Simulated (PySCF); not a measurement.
**Gd(II) with different ligands**

Computed with PySCF 2.14.0, PBE0, def2-SVP on the ligands, density fitting, scalar-relativistic core potentials, no spin-orbit coupling, vacuum. The metal has lcecp-0-SVP with ECP54. Each complex is relaxed within the symmetry of a template of the same shape. Distances are means of the shortest metal–ligand contacts, charges and spins Mulliken's; removal energies are rigid, with the ligand's formal charge and no counterpoise, so too large; for an anion taken off a cation in vacuum most of it is the attraction of opposite charges, and multiply charged cations can part far more cheaply with an electron moved from ligand to metal. lcecp potentials hold a fixed number of 4f electrons in the core, out of states, spins and gaps. Ligands: NCS thiocyanate bound by N.

| complex | point group | M–first ligand (Å) | charge on M (e) | dipole (D) | removal of one first-named ligand (eV) | strongest infrared band, degenerate modes summed (cm⁻¹) | unstable modes (below −25 cm⁻¹) |
| --- | --- | --- | --- | --- | --- | --- | --- |
| Gd(OCH3)2 | C2v | 2.171 | 0.97 | 4.09 | 8.61 | 1220 | 0 (lowest -15 cm⁻¹, within noise) |
| Gd(OH)2 | C2v | 2.159 | 0.87 | 3.18 | 9.79 | 454 | 0 |
| Gd(CN)2 | C2v | 2.515 | 1.03 | 6.93 | 7.21 | 314 | 0 |
| GdBr2 | C2v | 2.778 | 0.86 | 3.84 | 7.32 | 219 | 0 |
| Gd(NCS)2 | C2v | 2.340 | 1.14 | 7.31 | 6.79 | 2103 | 0 |

(1) What does the calculation give for GdCl2?

Members with unstable modes aren't minima as they stand: saddle points kept by symmetry or, where the modes are soft, flat surfaces and noise. One start shape was tried for each, so a minimum needn't be the lowest isomer. Oxidation states forced by the potential, rare, strongly oxidising or of another configuration in reality: Gd(OCH3)2, Gd(OH)2, Gd(CN)2, GdBr2, GdCl2, Gd(NCS)2.

## Answers

(1) point group: C2v, M–first ligand (Å): 2.608, charge on M (e): 0.84, dipole (D): 5.30, removal of one first-named ligand (eV): 8.08, strongest infrared band, degenerate modes summed (cm⁻¹): 305, unstable modes (below −25 cm⁻¹): 0.
```xyz
3

Gd    0.0000    0.0000   -0.1789
Cl    2.4547    0.0000    0.7029
Cl   -2.4547    0.0000    0.7029
```

Run times: 24 timed runs behind this (inputs of 3 to 11 atoms) needed 0.4 s to 2.8 min of wall time each (median 13 s), on 2 threads of various AMD EPYC and Arm Neoverse processors. The hosts were shared with other jobs, which can slow a run.
